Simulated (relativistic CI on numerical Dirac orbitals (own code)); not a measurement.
# Inner-shell lines of Xe28+

Method of calculation: Dirac-Coulomb-Breit CI, orbitals from a KLI potential per configuration, model QED, unscaled Slater integrals (own radial code, finite nucleus).

CI space (outside the closed core 1s2 2p6 3s2 3p6): 2s2.3d8, 2s.3d8.4p. Levels of other configurations are missing.

The table holds the strongest lines. The upper levels have an inner-shell vacancy. Auger decay, open to those above the ionisation limit, is not computed, and radiative decays to configurations outside the model are missing too. Absolute energies can be off by a few tenths of a per cent, so close lines can change order. LS names give the leading component, which can be well under half, for lower levels too. Brackets number the levels in order of energy.

| E (eV) | Upper | Lower | A (s⁻¹) | gA (s⁻¹) |
| --- | --- | --- | --- | --- |
| 5564.7 | 2s.3d8.4p 5D°_4 [10] | 2s2.3d8 3F_4 [1] | 6.19e+12 | 5.57e+13 |
| 5566.0 | 2s.3d8.4p 3G°_5 [11] | 2s2.3d8 3F_4 [1] | 1.78e+13 | 1.96e+14 |
| 5568.4 | 2s.3d8.4p 3D°_3 [15] | 2s2.3d8 1D_2 [2] | 1.44e+13 | 1.01e+14 |
| 5571.2 | 2s.3d8.4p 3F°_2 [17] | 2s2.3d8 1D_2 [2] | 1.08e+13 | 5.39e+13 |
| 5571.7 | 2s.3d8.4p 3H°_5 [35] | 2s2.3d8 1G_4 [7] | 1.96e+13 | 2.16e+14 |
| 5572.7 | 2s.3d8.4p 5D°_3 [12] | 2s2.3d8 3F_4 [1] | 1.04e+13 | 7.28e+13 |
| 5573.7 | 2s.3d8.4p 3H°_4 [42] | 2s2.3d8 1G_4 [7] | 7.24e+12 | 6.52e+13 |
| 5575.1 | 2s.3d8.4p 3F°_3 [43] | 2s2.3d8 1G_4 [7] | 1.49e+13 | 1.04e+14 |
| 5575.9 | 2s.3d8.4p 3F°_4 [27] | 2s2.3d8 3F_3 [3] | 6.51e+12 | 5.86e+13 |
| 5576.3 | 2s.3d8.4p 3G°_3 [57] | 2s2.3d8 1D_2 [8] | 1.15e+13 | 8.02e+13 |
| 5586.0 | 2s.3d8.4p 3F°_2 [54] | 2s2.3d8 3P_2 [5] | 1.37e+13 | 6.84e+13 |
| 5586.4 | 2s.3d8.4p 3D°_1 [55] | 2s2.3d8 3P_2 [5] | 1.77e+13 | 5.31e+13 |
| 5587.2 | 2s.3d8.4p 3D°_3 [24] | 2s2.3d8 3F_4 [1] | 1.96e+13 | 1.37e+14 |
| 5587.2 | 2s.3d8.4p 5F°_5 [25] | 2s2.3d8 3F_4 [1] | 1.03e+13 | 1.14e+14 |
| 5587.4 | 2s.3d8.4p 3F°_4 [26] | 2s2.3d8 3F_4 [1] | 1.77e+13 | 1.60e+14 |
| 5587.4 | 2s.3d8.4p 3D°_3 [79] | 2s2.3d8 1D_2 [8] | 8.18e+12 | 5.73e+13 |
| 5590.1 | 2s.3d8.4p 3D°_3 [29] | 2s2.3d8 3F_4 [1] | 1.25e+13 | 8.77e+13 |
| 5590.7 | 2s.3d8.4p 5G°_4 [51] | 2s2.3d8 3F_3 [3] | 1.36e+13 | 1.22e+14 |
| 5591.1 | 2s.3d8.4p 5F°_3 [53] | 2s2.3d8 3F_3 [3] | 8.43e+12 | 5.90e+13 |
| 5592.2 | 2s.3d8.4p 3P°_2 [44] | 2s2.3d8 1D_2 [2] | 1.52e+13 | 7.59e+13 |
| 5592.8 | 2s.3d8.4p 1F°_3 [75] | 2s2.3d8 1G_4 [7] | 2.30e+13 | 1.61e+14 |
| 5593.4 | 2s.3d8.4p 5G°_5 [32] | 2s2.3d8 3F_4 [1] | 1.67e+13 | 1.84e+14 |
| 5593.6 | 2s.3d8.4p 3G°_3 [49] | 2s2.3d8 1D_2 [2] | 1.88e+13 | 1.32e+14 |
| 5594.1 | 2s.3d8.4p 1H°_5 [78] | 2s2.3d8 1G_4 [7] | 2.71e+13 | 2.98e+14 |
| 5594.7 | 2s.3d8.4p 5F°_4 [33] | 2s2.3d8 3F_4 [1] | 1.18e+13 | 1.07e+14 |
| 5595.0 | 2s.3d8.4p 3G°_4 [80] | 2s2.3d8 1G_4 [7] | 1.23e+13 | 1.11e+14 |
| 5595.1 | 2s.3d8.4p 3D°_3 [71] | 2s2.3d8 3P_2 [5] | 8.94e+12 | 6.26e+13 |
| 5596.8 | 2s.3d8.4p 1P°_1 [99] | 2s2.3d8 1S_0 [9] | 3.20e+13 | 9.59e+13 |
| 5597.3 | 2s.3d8.4p 1F°_3 [65] | 2s2.3d8 3F_3 [3] | 7.85e+12 | 5.49e+13 |
| 5597.4 | 2s.3d8.4p 3F°_4 [66] | 2s2.3d8 3F_3 [3] | 9.37e+12 | 8.43e+13 |
| 5597.9 | 2s.3d8.4p 3F°_2 [93] | 2s2.3d8 1D_2 [8] | 1.84e+13 | 9.20e+13 |
| 5598.0 | 2s.3d8.4p 1G°_4 [85] | 2s2.3d8 1G_4 [7] | 2.49e+13 | 2.24e+14 |
| 5599.1 | 2s.3d8.4p 1F°_3 [95] | 2s2.3d8 1D_2 [8] | 2.10e+13 | 1.47e+14 |
| 5602.5 | 2s.3d8.4p 3D°_2 [88] | 2s2.3d8 3P_1 [6] | 1.18e+13 | 5.88e+13 |
| 5608.0 | 2s.3d8.4p 3G°_5 [59] | 2s2.3d8 3F_4 [1] | 6.44e+12 | 7.08e+13 |

The run behind this took 0.21 s on one thread (processor not recorded).
